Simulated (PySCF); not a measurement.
C4H12OSi2.
Z-matrix (Å and degrees, PBE0-D3(BJ)/def2-SVP geometry), rows numbered from 1:
```
C 
C   1  1.5274
Si  2  1.8729  1  113.32
C   3  1.8994  2  113.93  1   -64.59
C   4  1.5446  3  107.26  2  -145.70
Si  5  1.8969  4  106.56  3    33.42
O   6  1.6791  5  100.31  4   -27.14
H   1  1.1021  2  111.71  3    60.80
H   1  1.1023  2  111.65  3   -59.13
H   1  1.1011  2  111.84  3  -179.19
H   2  1.1039  1  110.92  3  -120.91
H   2  1.1035  1  110.73  3   121.72
H   3  1.4981  2  109.94  1    62.37
H   4  1.1053  3  106.82  2   -27.71
H   4  1.1019  3  113.93  2    89.44
H   5  1.1021  4  112.60  3   158.62
H   5  1.1042  4  110.16  3   -82.72
H   6  1.4954  5  113.09  4    90.00
H   6  1.4923  5  113.61  4  -145.26
```

Level: CAM-B3LYP/def2-SVPD in PySCF, non-relativistic, on one gas-phase PBE0-D3(BJ)/def2-SVP geometry that isn't relaxed in the solvent. The solvent is an IEF-PCM continuum (cavity from Bondi-type radii × 1.2), and excitations are vertical TDDFT with non-equilibrium linear response and a frozen core. The model holds no explicit solvent molecules, cavitation or dispersion.

Gas-phase singlets (H = HOMO, L = LUMO):

```csv
state,E (eV),λ (nm),f,leading configurations
S1,7.339,169,0.001,"H-1→L+1 46%, H-1→L 29%"
S2,7.528,165,0.005,"H→L 46%, H→L+1 20%"
S3,7.675,162,0.000,"H→L+1 44%, H→L 20%"
S4,7.735,160,0.022,"H→L+2 43%, H-2→L+1 20%"
S5,7.891,157,0.002,"H-1→L 27%, H-2→L 13%"
```

Question: Give the list for acetonitrile (ε = 35.69), n² = 1.81.

Answer: 
```
state  E (eV)  λ (nm)      f  leading configurations  change by rank (eV)
   S1   7.305     170  0.004      H-1→L 59%, H→L 20%               -0.034
   S2   7.438     167  0.005      H→L 56%, H-1→L 14%               -0.090
   S3   7.707     161  0.003  H→L+1 57%, H-1→L+2 11%               +0.032
   S4   7.734     160  0.021    H→L+2 40%, H-2→L 26%               -0.001
   S5   7.902     157  0.013  H-2→L 29%, H-1→L+1 18%               +0.011
```

Question: How do the frontier levels move from gas to acetonitrile?

Answer: 
| orbital | gas (eV) | solvent (eV) | change (eV) | Löwdin shares, gas | Löwdin shares, solvent |
| --- | --- | --- | --- | --- | --- |
| LUMO+2 | 1.36 | 1.57 | +0.21 | Si6 19 %, C1 11 %, C5 9 %, H16 8 % | C1 19 %, Si6 10 %, Si3 8 %, C2 8 % |
| LUMO+1 | 1.31 | 1.46 | +0.15 | Si6 17 %, C1 11 %, O7 11 %, Si3 9 % | Si6 22 %, C5 9 %, H19 7 %, H18 7 % |
| LUMO | 1.19 | 1.23 | +0.04 | Si6 20 %, Si3 14 %, C4 9 %, C5 7 % | Si6 26 %, O7 18 %, Si3 15 %, H19 8 % |
| HOMO | -9.37 | -9.19 | +0.18 | C4 23 %, Si3 16 %, C5 14 %, C2 14 % | C4 22 %, Si3 16 %, C2 15 %, C5 14 % |
| HOMO-1 | -9.40 | -9.36 | +0.04 | O7 27 %, Si3 15 %, C2 13 %, H13 13 % | O7 23 %, Si3 16 %, C2 14 %, H13 13 % |
| HOMO-2 | -9.97 | -9.86 | +0.11 | C5 25 %, O7 21 %, C4 16 %, Si6 13 % | C5 26 %, C4 18 %, O7 16 %, Si6 13 % |
| HOMO-3 | -10.35 | -10.28 | +0.07 | Si6 20 %, H19 14 %, H18 12 %, O7 10 % | Si6 22 %, H19 16 %, H18 12 %, O7 12 % |

The HOMO–LUMO gap goes from 10.56 to 10.42 eV. Rows go by rank; for LUMO, LUMO+1 and LUMO+2 the atom shares or the degeneracy differ between the runs, so the row needn't follow one orbital.

Hardware: Arm Neoverse V2, one thread, shared host with 96 logical CPUs at a one-minute load of 25. Cost: 45 s wall, 1.4 GiB resident at most. This is the whole response run at CAM-B3LYP/def2-SVPD in acetonitrile, SCF included.
